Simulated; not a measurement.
Results of a calculation; reference values are marked as such.
Question: No3+, configuration [Hg] 5f13 6p4 6f2 (not the ground configuration). Code: a radial shooting solver on a logarithmic mesh with Libxc functionals. Model: scalar-relativistic Kohn-Sham, LDA (Slater exchange, Perdew-Wang correlation), spin-polarised, spherical densities, finite nucleus; open shells are filled with parallel spins first (spin-orbit coupling, left out, can overturn this in heavy ions); Fermi nuclear charge, rms radius 5.9 fm (estimated from 0.836 A^(1/3) + 0.57 fm). Some entries of the table are withheld. Estimate them.

| orbital | occ. | eigenvalue (eV) | r(max) (bohr) | <r> (bohr) |
|---|---|---|---|---|
| 1s up | 1 | -149879.0 | 0.006640 | 0.01162 |
| 1s down | 1 | -149878.9 | 0.006640 | 0.01162 |
| 2s up | 1 | -29240.64 | 0.04087 | 0.04873 |
| 2s down | 1 | -29240.56 | 0.04087 | 0.04873 |
| 2p up | 3 | -23299.38 | 0.03613 | 0.04692 |
| 2p down | 3 | -23299.28 | 0.03613 | 0.04692 |
| 3s up | 1 | -7649.324 | 0.1167 | 0.1262 |
| 3s down | 1 | -7649.088 | 0.1167 | 0.1262 |
| 3p up | 3 | -6037.691 | 0.1222 | 0.1329 |
| 3p down | 3 | -6037.441 | 0.1222 | 0.1329 |
| 3d up | 5 | -4855.420 | 0.1004 | 0.1216 |
| 3d down | 5 | -4855.204 | 0.1004 | 0.1216 |
| 4s up | 1 | -2091.405 | 0.2586 | 0.2704 |
| 4s down | 1 | -2091.179 | 0.2586 | 0.2704 |
| 4p up | 3 | -1567.268 | 0.2817 | 0.2961 |
| 4p down | 3 | -1567.043 | 0.2817 | 0.2961 |
| 4d up | 5 | -1117.028 | 0.2841 | 0.3058 |
| 4d down | 5 | -1116.785 | 0.2841 | 0.3058 |
| 4f up | 7 | -667.2093 | 0.2419 | 0.2946 |
| 4f down | 7 | -666.9227 | 0.2419 | 0.2946 |
| 5s up | 1 | -519.9350 | 0.5233 | 0.5452 |
| 5s down | 1 | -519.2309 | 0.5232 | 0.5451 |
| 5p up | 3 | -350.1422 | 0.5882 | 0.6209 |
| 5p down | 3 | -349.3247 | 0.5881 | 0.6205 |
| 5d up | 5 | -194.2659 | 0.6543 | 0.7150 |
| 5d down | 5 | -193.2874 | 0.6540 | 0.7140 |
| 6s up | 1 | (1) | (2) | (3) |
| 6s down | 1 | (4) | (5) | (6) |
| 6p up | 3 | -68.8464 | 1.313 | 1.454 |
| 6p down | 1 | -66.8657 | 1.311 | 1.453 |
| 5f up | 7 | -52.3779 | 0.7807 | 0.9811 |
| 5f down | 6 | -50.9695 | 0.7784 | 0.9754 |
| 6f up | 2 | -13.6812 | 3.415 | 3.835 |
| 6f down | 0 | -12.1116 | 3.495 | 4.014 |

Answer: 
(1) 6s up eigenvalue (eV): -109.8235
(2) 6s up r(max) (bohr): 1.088
(3) 6s up <r> (bohr): 1.179
(4) 6s down eigenvalue (eV): -108.0094
(5) 6s down r(max) (bohr): 1.086
(6) 6s down <r> (bohr): 1.177

The run behind this took 0.19 s on one thread (processor not recorded).
